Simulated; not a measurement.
Consider the formal exchange of groups at the In–N bond: `C[CH](C)[In]([NH2])[NH2]` + `CC` → `C[CH2][In]([NH2])[CH](C)C` + NH₃.

Calculated with an electronic-structure code (gas phase, PBE0-D4/def2-TZVP geometries, no zero-point term in ΔE). CCSD(T)/CBS is the MP2 limit (def2-TZVPP, def2-QZVPP) plus CCSD(T) − MP2 in def2-TZVPP, frozen cores. This one scheme is used for every species. DFT in def2-TZVPP. HSE06 is defined as in plane-wave codes. Elements past krypton have def2 core potentials. For In outer-core shells are correlated without core-valence functions, which leaves a few kJ/mol of doubt a bond. One conformer a species, not always the lowest.

Is it downhill or uphill in electronic energy at CCSD(T)/CBS, and by how much? (Estimate.)

The calculation gave: Uphill: ΔE = +38.7 kJ/mol.

What do these levels give: LDA (SPW92), BLYP-D4, HSE06-D4, ωB97X-V, ωB97M-V, PBE-QIDH, PBE, PBE0, r2SCAN0, HF/def2-QZVPP, MP2/def2-QZVPP, SCS-MP2/def2-QZVPP? (Estimate.)

Computed: LDA (SPW92) 34.8, BLYP-D4 39.1, HSE06-D4 36.2, ωB97X-V 41.5, ωB97M-V 38.5, PBE-QIDH 39.4, PBE 39.1, PBE0 39.9, r2SCAN0 41.2, HF/def2-QZVPP 54.4, MP2/def2-QZVPP 37.2, SCS-MP2/def2-QZVPP 41.3 kJ/mol.

Largest T1 diagnostic among the species: 0.013.

Leaving LDA and LC-ωPBE aside and taking each functional with its dispersion term where it has one, the values, not all of them listed here, spread over 8.6 kJ/mol, from revPBE-D4 to B2PLYP. LDA lies −4.4 kJ/mol from PBE without D4. The D4 term adds −5.9 kJ/mol with B3LYP and −3.6 kJ/mol with PBE0; it sums over pairs of atoms, weighted by their polarisabilities, and B3LYP, whose exchange is more repulsive, gets the larger term. In def2-TZVPP, CCSD(T) changes the Hartree–Fock value by −17.1 kJ/mol (the triples alone add −1.8 kJ/mol) and MP2 changes it by −18.0 kJ/mol.

B3LYP here is the variant with VWN-RPA as its local correlation; programs differ in this.

Wall times of runs on species here (4 to 21 atoms): PBE0-D4/def2-TZVPP single point (4 runs), 0.46 to 16 s each on 2 threads, plus one NVIDIA H100 GPU for 2 of the runs; wB97X-V/def2-TZVPP single point (4 runs), 1.9 to 18 s each on 2 threads, plus one NVIDIA H100 GPU for 2 of the runs; PBE0-D4/def2-TZVP vibrational analysis (2 runs), 7.5 to 20 s each on 2 threads; CCSD(T)/def2-QZVPP single point (2 runs), 10 s to 4.8 min each on 2 threads. The processor was AMD EPYC 7R13 (where recorded). Some hosts and some GPUs were shared, so the times are rough. The program was a development build.
